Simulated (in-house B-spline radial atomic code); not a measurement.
Radial electron density of Bk IV (Bk3+), [Rn] 5f8. Computed with an all-electron radial atomic-structure program (B-spline basis): Dirac-Kohn-Sham PBE, spherical fractional occupations, Fermi nucleus of rms radius 5.81532 fm.

Columns: r (bohr), 4πr²n(r) (electrons per bohr), bar.

```
0.000257    4.829 #
0.000319    6.622 ##
0.000397    9.035 ##
0.000494    12.23 ###
0.000614     16.4 ####
0.000764    21.84 #####
0.000951    28.84 #######
 0.00118    37.56 #########
 0.00147    48.56 ###########
 0.00183    61.82 ##############
 0.00228    77.38 ##################
 0.00283    94.46 ######################
 0.00353    112.8 ##########################
 0.00439    130.1 ##############################
 0.00546    144.4 #################################
 0.00679    153.4 ###################################
 0.00845    155.1 ####################################
  0.0105    149.9 ###################################
  0.0131    140.9 #################################
  0.0163    135.2 ###############################
  0.0202    139.9 ################################
  0.0252    157.7 ####################################
  0.0313    179.6 ##########################################
   0.039    190.3 ############################################
  0.0485    179.3 #########################################
  0.0603    159.2 #####################################
   0.075      157 ####################################
  0.0933    177.7 #########################################
   0.116    185.5 ###########################################
   0.144      155 ####################################
    0.18    121.1 ############################
   0.224    127.5 #############################
   0.278    137.5 ################################
   0.346    106.4 #########################
    0.43    63.81 ###############
   0.536     47.9 ###########
   0.666    44.44 ##########
   0.829    34.03 ########
    1.03    22.72 #####
    1.28    15.47 ####
     1.6     9.66 ##
    1.99    4.703 #
    2.47    1.622 
    3.07   0.3703 
    3.82  0.05179 
    4.76  0.00395 
    5.92 0.0001618
```

On this grid the curve has 4 maxima, near 0.00845, 0.039, 0.116, 0.278 bohr.

The 6p3/2 radial function P(r) = rR(r), positive near the nucleus, with its small component Q(r) (sign convention: Q ≈ (P' + κP/r)/2c):

```tsv
r (bohr)	P	Q
0.000764	0.0009181	-0.0001686
0.00118	0.002028	-0.0003729
0.00183	0.00446	-0.0008224
0.00283	0.009586	-0.001776
0.00439	0.02014	-0.003758
0.00679	0.04028	-0.007614
0.0105	0.07502	-0.01452
0.0163	0.1248	-0.02532
0.0252	0.1676	-0.03767
0.039	0.143	-0.04306
0.0603	-0.01687	-0.02787
0.0933	-0.2178	0.007035
0.144	-0.1108	0.02515
0.224	0.2862	0.0001083
0.346	0.1027	-0.01681
0.536	-0.4677	0.003329
1.03	0.49	0.003904
1.6	0.9058	-0.004865
2.47	0.4669	-0.003218
3.82	0.08379	-0.0005914
5.92	0.003448	-2.421e-05
```

Cost: the calculation behind this took 3.3 s (wall time) on one thread (processor not recorded).
